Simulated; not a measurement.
U+, 91 electrons, occupied as [Xe] 4f14 5d10 5f3 6s1.75 6p6 7s2 7p0.25 (fractional occupations, a model configuration). Method: scalar-relativistic Kohn-Sham, PBE, spin-unpolarised, spherical densities, point nucleus; computed with a radial shooting solver on a logarithmic mesh with Libxc functionals.

Normalised radial functions P(r) = r R(r), r in bohr:

r               5f       7p
0.0006411   0.0000   0.0004
0.001044    0.0000   0.0008
0.001701    0.0000   0.0017
0.002772    0.0000   0.0038
0.004515    0.0000   0.0079
0.007356    0.0000   0.0161
0.01198     0.0002   0.0302
0.01952     0.0012   0.0485
0.0318      0.0064   0.0559
0.05139     0.0284   0.0215
0.08372     0.1034  -0.0568
0.1364      0.2723  -0.0568
0.2222      0.4307   0.0856
0.3619      0.2243   0.0341
0.5896     -0.4244  -0.1611
0.9605     -0.8745   0.0817
1.565      -0.7229   0.2447
2.549      -0.3357  -0.1920
4.153      -0.0882  -0.5377
6.711      -0.0101  -0.3091
10.93      -0.0003  -0.0444

5f: eigenvalue -12.123 eV, 1 radial node at r = 0.438 bohr, <r> = 1.43 bohr, 90 % of the charge inside 2.31 bohr. 7p: eigenvalue -6.093 eV, 5 radial nodes at r = 0.0595, 0.169, 0.388, 0.865, 2.15 bohr, <r> = 4.78 bohr, 90 % of the charge inside 6.87 bohr.

Time and hardware: the calculation behind this needed 0.24 s (wall time) on one thread (processor not recorded).
